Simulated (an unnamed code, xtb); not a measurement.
One start relaxed at several levels (xtb for GFN2-xTB, else the unnamed code in def2-TZVP; the unnamed code runs restricted): S2Si3, start arrangement: trapezoid, atoms in the order S-Si-Si-Si-S.

```xyz
5

S      0.8690    -1.8040     1.3244
Si    -1.0641    -0.6301     1.0756
Si     0.7493    -0.1360    -0.2067
Si    -1.1838     1.0380    -0.4556
S      0.6297     1.5321    -1.7378
```
Charge 0, spin multiplicity 1.

Saddle points are followed down their imaginary modes. Bonds are judged by distance (1.2 times the sum of covalent radii, 1.32 for bridging hydrogen, 1.5 where pieces are held stiffly; atoms across a flat four-ring of two O, N, S or halogen bridges, and doubly bridged s-block atoms, are not joined).

| level | first stationary point | lowering from it (kcal/mol) | final structure | point group | Si–Si bonds (Å) | S–Si bonds (Å) | lowest mode (cm⁻¹) | rough cost (core-s, shared machine) |
|---|---|---|---|---|---|---|---|---|
| GFN2-xTB | saddle of order 2, 86i, 51i cm⁻¹ | 26.4 | three-dimensional, 5 bonds (1 S with 1 neighbour, 1 S with 2 neighbours, 2 Si with 2 neighbours, 1 Si with 3 neighbours) | C1 | 2.269 to 2.353 | 2.007 to 2.315 | 67 | - |
| PBE-D3(BJ) | minimum | 0.0 | [?] | [?] | [?] | [?] | [?] | 60 |

### Question
Estimate the withheld PBE-D3(BJ) entries.

### Answer

- PBE-D3(BJ), final structure: network as at the start; planar, 7 bonds (2 S with 2 neighbours, 2 Si with 3 neighbours, 1 Si with 4 neighbours) S1[Si]2=[Si]3S[Si]123
- PBE-D3(BJ), point group: C2v
- PBE-D3(BJ), Si–Si bonds (Å): 2.303 to 2.339
- PBE-D3(BJ), S–Si bonds (Å): 2.029 to 2.543
- PBE-D3(BJ), lowest mode (cm⁻¹): 107

The multiplicity was held at 1; other spin states were not compared, and one may lie lower.
GFN2-xTB: At the first point: The run left the plane of its flat start without a push: numerical noise or an electronic solution of lower symmetry broke it.
PBE-D3(BJ): Another start of this set ends 32.1 kcal/mol lower at this level (three-dimensional, each S bonded to all three Si; C2v).
